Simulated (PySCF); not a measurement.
Cl2Hg, charge -1, doublet, at a GFN2-xTB geometry (such geometries of metal compounds can be far from the true shape) (a state made from the parent by changing its charge; the spin is typed, not shown lowest) (core potentials on Hg); PBE0/def2-SVP, IEF-PCM(water) in PySCF.

This input is right and runs as meant.

PySCF was given this input:
```python
from pyscf import gto, scf, dft, solvent

mol = gto.M(
    atom='''
Hg    0.18859074   -0.33720194    0.12592104
Cl    1.39451115    1.19100429   -1.98472593
Cl   -2.28199700    0.39582835    1.39215633
''',
    basis='def2-svp',
    ecp={'Hg': 'def2-svp'},
    charge=-1,
    spin=1,
    verbose=4,
)

mf = dft.UKS(mol)
mf.xc = 'pbe0'
mf = mf.PCM()
mf.with_solvent.method = 'IEF-PCM'
mf.with_solvent.eps = 78.3553
mf.kernel()
```

It converges to -1073.47921 Eh.

Edit:
```diff
 mf = mf.PCM()
-mf.with_solvent.method = 'IEF-PCM'
+mf.with_solvent.method = 'IEFPCM-SMD'
 mf.with_solvent.eps = 78.3553
```

Task: What does the program do after this edit?

Result: The model's name is misspelt. The program stops before any SCF cycle: `RuntimeError: Unknown implicit solvent model: IEFPCM-SMD`.

Edit:
```diff
 mf.xc = 'pbe0'
-mf = mf.PCM()
-mf.with_solvent.method = 'IEF-PCM'
-mf.with_solvent.eps = 78.3553
+mf.PCM()
 mf.kernel()
```

Task: What happens when this is run?

Result: mf.PCM() returns a new object, which wasn't kept. The run ends without an error, but with the wrong result: -1073.38988 Eh against -1073.47921 Eh for the correct input (56.05 kcal/mol). Signs: the object is plain UKS in place of PCMUKS, and the energy has no solvent term; <S^2> barely moves (0.756 in place of 0.754).

Edit:
```diff
 mf.with_solvent.method = 'IEF-PCM'
-mf.with_solvent.eps = 78.3553
+mf.with_solvent.eps = 'water'
 mf.kernel()
```

Task: What does the program do after this edit?

Result: Eps was given the solvent's name. The program stops before any SCF cycle: `TypeError: unsupported operand type(s) for -: 'str' and 'float'`.
